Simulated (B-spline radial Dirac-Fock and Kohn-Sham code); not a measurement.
# 6d5/2 photoionisation of Hs⁴⁺ near threshold

System: Hs⁴⁺, configuration [Rn] 5f14 6d4 (predicted ground configuration). The computed 6d5/2 threshold is 47.97 eV; without correlation, outer thresholds are uncertain by 1 to 2 eV. With an open shell the threshold is an average over the terms of the final ion.

The run's input, task.json:

```json
{"items": [{
  "Z": 108,
  "q": 4,
  "cfg": [[1, 0, 2], [2, 0, 2], [2, 1, 6], [3, 0, 2], [3, 1, 6], [3, 2, 10], [4, 0, 2], [4, 1, 6], [4, 2, 10], [4, 3, 14], [5, 0, 2], [5, 1, 6], [5, 2, 10], [5, 3, 14], [6, 0, 2], [6, 1, 6], [6, 2, 4]],
  "A": 269,
  "rrms": 5.9666,
  "do": ["binding", "quiet", "photo", "scan"],
  "hv": [35.8, 40.81, 126.0, 300.0, 485.0, 800, 1720.0, 1780.0, 5340.0, 5414.7, 5990.0, 6000, 8047.8, 17479.3, 80000, 100000]
}]}
```

Launch: `python xray_run.py task.json out`

Level of theory: the independent-particle Dirac-Slater model, thresholds from Dirac-Fock; a radial finite-basis atomic code. Interchannel coupling and autoionising resonances are not included, so magnitudes near threshold are approximate.

| kinetic energy (eV) | σ (Mb) | β |
| --- | --- | --- |
| 1.5 | 3.93 | 0.69 |
| 1.9 | 3.83 | 0.72 |
| 2.3 | 3.72 | 0.76 |
| 2.9 | 3.59 | 0.80 |
| 3.7 | 3.43 | 0.85 |
| 4.6 | 3.24 | 0.91 |
| 5.7 | 3.02 | 0.97 |
| 7.2 | 2.77 | 1.03 |
| 9.0 | 2.49 | 1.11 |
| 11.2 | 2.19 | 1.19 |
| 14.0 | 1.87 | 1.28 |
| 17.5 | 1.54 | 1.38 |
| 21.9 | 1.22 | 1.49 |
| 27.4 | 0.927 | 1.61 |
| 34.2 | 0.666 | 1.72 |
| 42.8 | 0.451 | 1.84 |
| 53.5 | 0.287 | 1.94 |
| 66.9 | 0.173 | 1.99 |
| 83.7 | 0.100 | 1.93 |
| 104.7 | 0.0573 | 1.66 |
| 130.9 | 0.0342 | 1.10 |
| 163.6 | 0.0227 | 0.37 |
| 204.6 | 0.0172 | -0.23 |
| 255.8 | 0.0147 | -0.47 |
| 319.9 | 0.0138 | -0.37 |
| 400.0 | 0.0131 | -0.07 |

The cross section shows no minimum in this range. It is largest at the lowest energy, 3.93 Mb. β ranges from -0.47 (at 255.8 eV) to 1.99.
